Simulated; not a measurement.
Ideal-gas functions of `F[SiH]1BC1` at 800 K and 1 bar, from a frequency run at PBE0-D4/def2-TZVP.

Molar mass 73.94 g/mol, point group C1 (symmetry number 1), electronic degeneracy 1, moments of inertia 35.845, 108.967, 125.248 u Å². Harmonic wavenumbers (cm⁻¹, unscaled): 221, 258, 353, 517, 573, 602, 720, 813, 838, 885, 914, 1016, 1179, 1448, 2232, 2705, 3060, 3151.

Use S(trans) = R[1.5 ln M + 2.5 ln T − 1.1517]; rotational temperatures θ = 24.2544 K / I; S(rot) = R[ln(√π/σ · √(T³/θAθBθC)) + 1.5]; for each mode x = 1.438777 ν̃/T, S = R[x/(eˣ − 1) − ln(1 − e⁻ˣ)] and H = RT x/(eˣ − 1); 1 cm⁻¹ = 0.0119627 kJ/mol; R = 8.31446 J/(mol·K).

Question: By hand: the entropy, in J/(mol·K).

Answer: Translation 183.0. Rotation: θ = 0.6766, 0.2226, 0.1937 K, giving 115.3. Vibration, mode by mode: 16.04, 14.77, 12.23, 9.21, 8.42, 8.05, 6.72, 5.86, 5.65, 5.28, 5.06, 4.37, 3.47, 2.37, 0.77, 0.38, 0.22, 0.19, in all 109.1. Electronic 0.0. Sum 407.4 J/(mol·K).

Question: By hand: H − E and G − E in kJ/mol, counted from the electronic energy.

Answer: Zero-point energy ½ × 21485 × 0.0119627 = 128.5; thermal vibration 47.9; translation, rotation and pV give 4 RT = 26.6. H − E = 203.0 kJ/mol, and G − E = 203.0 − 800 × 407.4/1000 = -122.9 kJ/mol.

Vibration gives 27 % of the entropy. The sum counts one conformer and one mirror image; others add a mixing term.

Wall-clock times of runs on this molecule (8 atoms): PBE0-D4/def2-TZVP relaxation, 32 s; PBE0-D4/def2-TZVP vibrational analysis, 94 s. They ran on 2 threads of Arm Neoverse V1. The hosts were shared, so the times are rough. The program was a development build.
